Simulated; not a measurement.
Species: Sg I. Configuration: [Rn] 5f14 6d4 7s2.

Calculated with a radial shooting solver on a logarithmic mesh with Libxc functionals: scalar-relativistic Kohn-Sham, BLYP, spin-unpolarised, spherical densities, finite nucleus; Fermi nuclear charge, rms radius 5.97 fm (estimated from 0.836 A^(1/3) + 0.57 fm).

Energy parts (eV):
| part | energy |
|---|---|
| total | -1100861.27 |
| kinetic | 1394657.69 |
| electron-nucleus | -2878063.67 |
| Hartree | 399296.23 |
| exchange-correlation | -16751.52 |

Orbitals (lengths in bohr, moments of r in powers of bohr):
| orbital | occ. | eigenvalue (eV) | <r^4> |
|---|---|---|---|
| 1s | 2 | -165712.5 | 8.797e-08 |
| 2s | 2 | -32847.30 | 0.00001112 |
| 2p | 6 | -25605.00 | 0.00001216 |
| 3s | 2 | -8658.554 | 0.0003926 |
| 3p | 6 | -6708.388 | 0.0005379 |
| 3d | 10 | -5380.128 | 0.0004270 |
| 4s | 2 | -2387.945 | 0.007440 |
| 4p | 6 | -1755.179 | 0.01138 |
| 4d | 10 | -1249.063 | 0.01388 |
| 4f | 14 | -757.6108 | 0.01323 |
| 5s | 2 | -578.6680 | 0.1137 |
| 5p | 6 | -371.7653 | 0.2005 |
| 5d | 10 | -192.9653 | 0.3658 |
| 5f | 14 | -29.4458 | 1.467 |
| 6s | 2 | -90.3627 | 2.423 |
| 6p | 6 | -40.1564 | 6.720 |
| 6d | 4 | -3.5541 | 98.36 |
| 7s | 2 | -6.7239 | 169.3 |
| 7p | 0 | -1.1339 | 2026 |

The highest occupied level is 6d at -3.554 eV. The density falls to 0.001 e/bohr^3 at r = 4.83 bohr. The electron density at the nucleus is 2.342e+07 e/bohr^3 (large components only). For comparison, the ionisation energy in NIST's Atomic Spectra Database is 7.8 eV (semi-empirical). In exact Kohn-Sham theory the highest level is minus the ionisation energy, but local and semilocal functionals leave it too shallow, through self-interaction and a potential that decays too fast; potentials with the right tail come closer. Summed over all electrons, <r^2> = 86.56 bohr^2, which gives a Langevin (diamagnetic) susceptibility term of -68.6 x 10^-6 cm^3/mol.

Beside tabulated values, note that spin-unpolarised runs miss the spin-polarisation part of the exchange energy of open shells, and scalar-relativistic runs lack spin-orbit coupling.

Run time: the run behind this needed 0.16 s (wall time) on one thread (processor not recorded).
